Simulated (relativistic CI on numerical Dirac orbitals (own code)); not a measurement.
# Slater and spin-orbit integrals, Am37+

Calculated at this level of theory: Dirac-Coulomb-Breit CI, separate exchange-only KLI orbitals for each configuration, QED by a radiative potential, unscaled Slater integrals (own radial code, finite nucleus).

Slater integrals F^k, G^k are unscaled and averaged over j, outside the closed core [Ar] 3d10; ζ comes from projecting the Hamiltonian with its Breit term on Σ l·s of the shell.

- 4s²4p⁶4d¹⁰4f¹²: F^2(4f,4f) = 335040, F^4(4f,4f) = 218220, F^6(4f,4f) = 159520, ζ(4f) = 33176 cm⁻¹; <r>(4f) = 0.3125, <r^2>(4f) = 0.112 (bohr units).
- 4s²4p⁶4d⁹4f¹³: ζ(4d) = 173640, F^2(4d,4f) = 305300, F^4(4d,4f) = 198340, G^1(4d,4f) = 322050, G^3(4d,4f) = 218690, G^5(4d,4f) = 159630, ζ(4f) = 32959 cm⁻¹; <r>(4d) = 0.3278, <r^2>(4d) = 0.1232, <r>(4f) = 0.3128, <r^2>(4f) = 0.1123 (bohr units).
- 4s²4p⁶4d¹⁰4f¹¹5s: F^2(4f,4f) = 337550, F^4(4f,4f) = 219950, F^6(4f,4f) = 160820, ζ(4f) = 33725, G^3(4f,5s) = 47433 cm⁻¹; <r>(4f) = 0.3105, <r^2>(4f) = 0.1106, <r>(5s) = 0.556, <r^2>(5s) = 0.3448 (bohr units).

Averages of the first 10 configurations, taken without configuration mixing, which lowers the lowest level and can move excited configurations by several eV; other configurations of the list can lie among them:

| Configuration | Parity | States | Average energy above the lowest level (eV) |
| --- | --- | --- | --- |
| 4s²4p⁶4d¹⁰4f¹² | even | 91 | 16.0 |
| 4s²4p⁶4d⁹4f¹³ | odd | 140 | 410.9 |
| 4s²4p⁶4d¹⁰4f¹¹5s | odd | 728 | 256.5 |
| 4s²4p⁶4d⁸4f¹⁴ | even | 45 | 809.0 |
| 4s²4p⁶4d¹⁰4f¹⁰5s² | even | 1001 | 511.0 |
| 4s²4p⁶4d¹⁰4f¹¹5p | even | 2184 | 399.1 |
| 4s²4p⁶4d¹⁰4f¹⁰5s5p | odd | 12012 | 649.8 |
| 4s²4p⁵4d¹⁰4f¹³ | even | 84 | 820.8 |
| 4s²4p⁶4d⁹4f¹²5s | even | 1820 | 648.6 |
| 4s4p⁶4d¹⁰4f¹³ | odd | 28 | 1191.5 |

Cost: the run behind this took 3.1 s (wall time) on one thread (processor not recorded).
